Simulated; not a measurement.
Cu(AsMe3)H (C₃H₁₀AsCu). Total charge 0; triplet. Geometry PBE-D4/def2-SVP, that of the neutral singlet; atoms count from 1.

```xyz
15

Cu   -1.4814   -0.7197    2.1621
As   -0.2217   -0.1073    0.3296
C     1.4848   -1.0400    0.0480
C    -1.0464   -0.3295   -1.4401
C     0.3709    1.7627    0.2159
H     1.9923   -0.6645   -0.8623
H     1.2915   -2.1251   -0.0542
H     2.1350   -0.8804    0.9295
H    -1.3118   -1.3943   -1.5848
H    -1.9739    0.2729   -1.4852
H    -0.3526   -0.0061   -2.2408
H    -0.5166    2.4242    0.2170
H     0.9886    2.0022    1.1027
H     0.9610    1.9324   -0.7061
H    -2.3195   -1.1276    3.3686
```

At PBE0-D4/def2-TZVP a singlet of charge 0 lies 4.25 eV below the triplet at the same geometry.

Q: Estimate the Mulliken populations from the PBE0/def2-TZVP orbitals of the program.

A: 
```csv
atom,charge (e),spin (α − β),d electrons
Cu1,-0.24,1.26,9.46
As2,0.16,0.56,–
C3,-0.35,-0.08,–
C4,-0.46,-0.03,–
C5,-0.34,-0.08,–
H6,0.09,0.05,–
H7,0.10,0.04,–
H8,0.12,0.02,–
H9,0.15,0.01,–
H10,0.15,0.01,–
H11,0.14,0.00,–
H12,0.10,0.04,–
H13,0.12,0.02,–
H14,0.09,0.05,–
H15,0.17,0.13,–
```
Mulliken values and Mayer orders depend strongly on the basis.

Q: Where does the spin sit?

A: Summed by element: Cu 1.26, As 0.56, C -0.19, H 0.37, of 2 unpaired in all. Largest on single atoms: Cu1 1.26, As2 0.56, H15 0.13.

Q: And the Mayer bond orders between bonded heavy atoms (over 0.3)?

A: Cu1–As2 1.13 (2.31 Å); As2–C3 0.61 (1.96 Å); As2–C4 0.93 (1.97 Å); As2–C5 0.61 (1.97 Å).
